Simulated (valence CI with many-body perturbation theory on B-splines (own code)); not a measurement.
Results of a calculation; reference values are marked as such.
**Cf XXV: what each term of the Hamiltonian does**

Level of theory: relativistic CI+MBPT: six valence electrons over a frozen Dirac-Fock core [Xe] 4f14, a basis of 7 s, 7 p, 8 d, 6 f, 4 g, 1 h functions for each j, with the one-electron correlation potential Σ1 (screened to all orders), the two-electron term Σ2, the three-electron term Σ3, Breit, model QED; selected single and double excitations, second order for the rest, scaled by the run's own slope (own B-spline code, finite nucleus).

No measured levels were compared; by estimate terms of the open shell hold to 2 to 4 % of their energy, and close levels can change places. Not all symmetries were solved, so the list stops early. Among the levels kept, up to 570 cm⁻¹ of a level comes from second order outside the variational space, and about a tenth of that is noise between levels of different J, which matters for small intervals. Only levels of the ground parity were solved; by the run's estimate the other parity begins above the list, which can be wrong where configurations are misplaced.

Each rung adds one term. CI alone is the Dirac-Coulomb CI over the frozen core; QED comes last and gives the full result, which names the levels. Energies are above (5d3/2^4 5d5/2^2) J=4 on the same rung, in eV.

Levels are named by their leading jj configuration (3d3/2^4 stands for four electrons in 3d with j = 3/2), which in mixed levels can hold well under half, so a name can repeat and another be missing.

```csv
Level,CI alone
(5d3/2^4 5d5/2^2) J=2,1.750
(5d3/2^4 5d5/2^2) J=0,5.814
(5d3/2^3 5d5/2^3) J=3,13.338
(5d3/2^3 5d5/2^3) J=4,13.990
```

What do these energies become with core correlation, Breit and QED?

(5d3/2^4 5d5/2^2) J=2 1.728 (-0.0226); (5d3/2^4 5d5/2^2) J=0 5.962 (+0.1486); (5d3/2^3 5d5/2^3) J=3 13.601 (+0.2633); (5d3/2^3 5d5/2^3) J=4 14.119 (+0.1288).

How does the ionisation energy move along the ladder, and which term matters most?

CI alone 659.31, + Σ1 661.37, + Σ2 663.94, + Σ3 664.01, + Breit 663.80, + QED 663.83 eV. The largest step is Σ2, 2.57 eV. NIST lists 662 ± 4 eV (theoretical).

Run time: the run behind this needed 38 min (wall time) on one thread of Intel Xeon at 2.3 GHz. The host was shared with other jobs.
